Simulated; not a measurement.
Reactions of F₂GaHS (`[F][Ga]([F])[SH]`).

Gas-phase electronic energies from the program, PBE0-D4/def2-TZVP geometries. CCSD(T)/CBS is the MP2 limit (def2-TZVPP, def2-QZVPP) plus CCSD(T) − MP2 in def2-TZVPP, frozen cores. This one scheme is used for every species, atoms too. Functionals use def2-TZVPP. Open shells (•) are unrestricted, without spin–orbit coupling. Spin–orbit coupling would lower the free atoms: a little for F, S; clearly for Ga. Bonds to Ga, Se are less sure, by a few kJ/mol each and by 10 to 20 or more in all where they break to atoms, as the def2 sets lack core-valence functions. Scalar relativity is left out up to krypton. Each species was taken in one conformer, which may not be the lowest.

| reaction | r2SCAN-D4 (kcal/mol) | CCSD(T)/CBS(def2) (kcal/mol) |
| --- | --- | --- |
| `[F][Ga]([F])[SH]` → 2 F• + Ga• + H• + S• | 388.9 | 388.2 |
| `[F][Ga]([F])[SH]` + H₂ → `[F][GaH][F]` + H₂S | 15.5 | 14.6 |
| `[F][Ga]([F])[SH]` + `CC` → `C[CH2][Ga]([F])[SH]` + H–F | 21.7 | 17.7 |
| `[F][Ga]([F])[SH]` + NH₃ → `[NH2][Ga]([F])[F]` + H₂S | 12.8 | 11.0 |
| `[F][Ga]([F])[SH]` + H₂Se → `[F][Ga]([F])[SeH]` + H₂S | -3.4 | -3.8 |
| `[F][Ga]([F])[SH]` + H₂Se → `[F][Ga]([SH])[SeH]` + H–F | -5.7 | -8.0 |
| `[F][Ga]([F])[SH]` + `CNC` → `C[N](C)[Ga]([F])[SH]` + H–F | 10.0 | 6.1 |

Largest T1 diagnostic: 0.015, for `[F][GaH][F]`.

Wall-clock times of runs on species here: PBE0-D4/def2-TZVP vibrational analysis (13 runs), 0.15 s to 3.8 min each. They ran on 2 to 4 threads of various AMD EPYC and Arm Neoverse processors (where recorded), plus one NVIDIA H100 GPU for one of the runs. Some shared hosts and GPUs; development build.
